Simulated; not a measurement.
Es66+, configuration [Ar] 3d10 4s2 4p3 (the NIST ground configuration).

Calculated with a radial shooting solver on a logarithmic mesh with Libxc functionals: Dirac Kohn-Sham, LB94 model potential, spin-unpolarised, spherical densities, finite nucleus; open shells fill j = l - 1/2 first; Fermi nuclear charge, rms radius 5.85 fm (estimated from 0.836 A^(1/3) + 0.57 fm).

Energy parts (eV):
kinetic: 1076955.62
electron-nucleus: -2015100.42
Hartree: 128917.50
(The LB94 potential has no energy functional, so no total or exchange-correlation energy is given.)

Orbitals (lengths in bohr, moments of r in powers of bohr; <r^-3> diverges for s and p1/2; r(90%) holds 90 % of the orbital's charge):
| orbital | occ. | eigenvalue (eV) | <r> | <r^-3> | <r^4> | r(90%) | small-component weight |
|---|---|---|---|---|---|---|---|
| 1s1/2 | 2 | -143258.8 | 0.01219 | - | 1.307e-07 | 0.0228 | 1.52e-01 |
| 2s1/2 | 2 | -30947.17 | 0.05015 | - | 0.00001687 | 0.0798 | 3.64e-02 |
| 2p1/2 | 2 | -30134.56 | 0.04008 | - | 9.346e-06 | 0.0686 | 3.67e-02 |
| 2p3/2 | 4 | -24527.11 | 0.05126 | 46740 | 0.00002017 | 0.0834 | 3.00e-02 |
| 3s1/2 | 2 | -10928.81 | 0.1294 | - | 0.0005628 | 0.191 | 1.30e-02 |
| 3p1/2 | 2 | -10557.81 | 0.1207 | - | 0.0004647 | 0.183 | 1.30e-02 |
| 3p3/2 | 4 | -9194.317 | 0.1395 | 12500 | 0.0007871 | 0.208 | 1.11e-02 |
| 3d3/2 | 4 | -8623.007 | 0.1194 | 2253 | 0.0004769 | 0.185 | 1.09e-02 |
| 3d5/2 | 6 | -8354.009 | 0.1249 | 1656 | 0.0005510 | 0.191 | 1.05e-02 |
| 4s1/2 | 2 | -5361.525 | 0.2571 | - | 0.007774 | 0.365 | 6.00e-03 |
| 4p1/2 | 2 | -5196.974 | 0.2512 | - | 0.007340 | 0.361 | 5.94e-03 |
| 4p3/2 | 1 | -4718.522 | 0.2780 | 4588 | 0.01081 | 0.397 | 5.30e-03 |
| 4d3/2 | 0 | -4473.939 | 0.2633 | 840.2 | 0.009243 | 0.384 | 5.14e-03 |
| 4d5/2 | 0 | -4377.411 | 0.2704 | 606.4 | 0.01018 | 0.393 | 4.99e-03 |
| 5s1/2 | 0 | -3190.242 | 0.4301 | - | 0.05780 | 0.598 | 3.45e-03 |

The highest occupied level is 4p3/2 at -4718.5 eV. The density falls to 0.001 e/bohr^3 at r = 0.69 bohr. The electron density at the nucleus is 1.123e+07 e/bohr^3. Summed over all electrons, <r^2> = 0.7428 bohr^2, which gives a Langevin (diamagnetic) susceptibility term of -0.588 x 10^-6 cm^3/mol. For comparison, the ionisation energy in NIST's Atomic Spectra Database is 4700 eV (theoretical). In exact Kohn-Sham theory the highest level is minus the ionisation energy, but local and semilocal functionals leave it too shallow, through self-interaction and a potential that decays too fast; potentials with the right tail come closer.

Beside tabulated values, note that spin-unpolarised runs miss the spin-polarisation part of the exchange energy of open shells.

The run behind this needed 0.12 s of wall time on one thread (processor not recorded).
